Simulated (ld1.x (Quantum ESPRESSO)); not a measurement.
# Pseudopotential generation for nickel: PAW, PBE, scalar-relativistic.

Ni (Z = 28), PAW, made with ld1.x (Quantum ESPRESSO) 7.5 (PBE, scalar-relativistic). Core [Ar], reference 3d8 4s2 4p0. Waves: 4s (bound): rcut 1.85, rcutus 2.15 bohr; 4s channel at 2.85 Ry: rcut 1.85, rcutus 2.15 bohr; 4p (bound, empty): rcut 2.60, rcutus 3.40 bohr; 4p channel at 3.7 Ry: rcut 2.60, rcutus 3.40 bohr; 3d (bound): rcut 1.25, rcutus 1.60 bohr; 3d channel at 0.1 Ry: rcut 1.25, rcutus 1.60 bohr. Local part: all-electron potential smoothed inside 1.40 bohr (lloc = -2). Core correction: a·sin(br)/r model core inside 1.25 bohr. Augmentation charge: BESSEL, radius 1.25 bohr.

Calculated quality:

```
Cutoffs needed                            : 40 Ry and 70 Ry (the cutoffs (Ry, on a coarse ladder) from which the occupation-weighted sum of valence levels, in a spherical-Bessel basis at the reference potential, stays within 10 and 1 mRy of its value at 400 Ry)
Ghost test                                : no extra level below or beside the all-electron valence levels (s, p, d, f tested) (spherical-Bessel basis up to 400 Ry, 20 bohr box)
Largest excitation error                  : -1331 meV (all-electron minus pseudo) for 3d6 4s0 4p0, out of 7 test configurations
Lowest eigenvalue of the overlap operator : 0.51 (s channel)
```

Generation and tests took about 2 s on one core of a shared server CPU.
